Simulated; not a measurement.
Rf9+, configuration [Rn] 5f9 (the NIST ground configuration).

All-electron calculation, scalar-relativistic Kohn-Sham, exchange-only LDA, spin-polarised, spherical densities, point nucleus; open shells are filled with parallel spins first (spin-orbit coupling, left out, can overturn this in heavy ions). Program: a radial shooting solver on a logarithmic mesh with Libxc functionals.

Energy parts (eV):
part                   energy
total             -1046906.31
kinetic            1320934.13
electron-nucleus  -2719326.14
Hartree             366671.29
exchange            -15185.59

Orbitals (lengths in bohr, moments of r in powers of bohr; <r^-3> diverges for s and p1/2):
| orbital | occ. | eigenvalue (eV) | <r^4> | <r> | <r^2> | <r^-3> |
|---|---|---|---|---|---|---|
| 1s up | 1 | -158353.1 | 9.752e-08 | 0.01119 | 0.0001799 | - |
| 1s down | 1 | -158353.1 | 9.752e-08 | 0.01119 | 0.0001799 | - |
| 2s up | 1 | -31242.79 | 0.00001250 | 0.04699 | 0.002646 | - |
| 2s down | 1 | -31242.72 | 0.00001250 | 0.04699 | 0.002646 | - |
| 2p up | 3 | -24558.04 | 0.00001339 | 0.04578 | 0.002578 | 81760 |
| 2p down | 3 | -24557.96 | 0.00001339 | 0.04578 | 0.002578 | 81760 |
| 3s up | 1 | -8301.216 | 0.0004415 | 0.1219 | 0.01707 | - |
| 3s down | 1 | -8300.131 | 0.0004414 | 0.1219 | 0.01707 | - |
| 3p up | 3 | -6498.316 | 0.0005956 | 0.1295 | 0.01951 | 20840 |
| 3p down | 3 | -6497.154 | 0.0005955 | 0.1295 | 0.01951 | 20840 |
| 3d up | 5 | -5245.869 | 0.0004701 | 0.1187 | 0.01646 | 2026 |
| 3d down | 5 | -5244.908 | 0.0004700 | 0.1187 | 0.01646 | 2027 |
| 4s up | 1 | -2374.811 | 0.008428 | 0.2610 | 0.07690 | - |
| 4s down | 1 | -2374.001 | 0.008426 | 0.2610 | 0.07690 | - |
| 4p up | 3 | -1790.105 | 0.01277 | 0.2877 | 0.09396 | 5845 |
| 4p down | 3 | -1789.346 | 0.01276 | 0.2877 | 0.09393 | 5844 |
| 4d up | 5 | -1313.125 | 0.01558 | 0.2970 | 0.1013 | 530.0 |
| 4d down | 5 | -1312.279 | 0.01555 | 0.2969 | 0.1012 | 530.1 |
| 4f up | 7 | -843.5585 | 0.01507 | 0.2849 | 0.09395 | 123.5 |
| 4f down | 7 | -842.4035 | 0.01502 | 0.2848 | 0.09385 | 123.5 |
| 5s up | 1 | -681.1810 | 0.1292 | 0.5225 | 0.3051 | - |
| 5s down | 1 | -677.8830 | 0.1285 | 0.5217 | 0.3042 | - |
| 5p up | 3 | -489.7878 | 0.2228 | 0.5956 | 0.3978 | 1592 |
| 5p down | 3 | -485.8158 | 0.2219 | 0.5948 | 0.3968 | 1601 |
| 5d up | 5 | -320.7233 | 0.3902 | 0.6756 | 0.5164 | 125.7 |
| 5d down | 5 | -316.4368 | 0.3908 | 0.6752 | 0.5161 | 126.1 |
| 5f up | 7 | -162.2935 | 1.035 | 0.8301 | 0.7973 | 20.21 |
| 5f down | 2 | -158.1532 | 1.071 | 0.8347 | 0.8077 | 20.09 |
| 6s up | 1 | -214.0050 | 2.148 | 1.061 | 1.249 | - |
| 6s down | 1 | -210.7636 | 2.200 | 1.067 | 1.264 | - |
| 6p up | 3 | -159.6190 | 4.286 | 1.259 | 1.761 | 357.4 |
| 6p down | 3 | -157.3101 | 4.427 | 1.270 | 1.789 | 347.6 |
| 6d up | 0 | -110.5552 | 9.983 | 1.549 | 2.672 | 23.90 |
| 6d down | 0 | -109.1859 | 10.38 | 1.565 | 2.725 | 23.10 |
| 7s up | 0 | -97.0523 | 26.82 | 2.015 | 4.484 | - |
| 7s down | 0 | -96.3267 | 27.51 | 2.028 | 4.541 | - |

The highest occupied level is 6p down at -157.31 eV. The density falls to 0.001 e/bohr^3 at r = 2.61 bohr. Spin moment in Bohr magnetons: 5. Summed over all electrons, <r^2> = 31.90 bohr^2, which gives a Langevin (diamagnetic) susceptibility term of -25.3 x 10^-6 cm^3/mol. For comparison, the ionisation energy in NIST's Atomic Spectra Database is 169 eV (theoretical). In exact Kohn-Sham theory the highest level is minus the ionisation energy, but local and semilocal functionals leave it too shallow, through self-interaction and a potential that decays too fast; potentials with the right tail come closer.

Time and hardware: the run behind this took 0.47 s of wall time on one thread (processor not recorded).
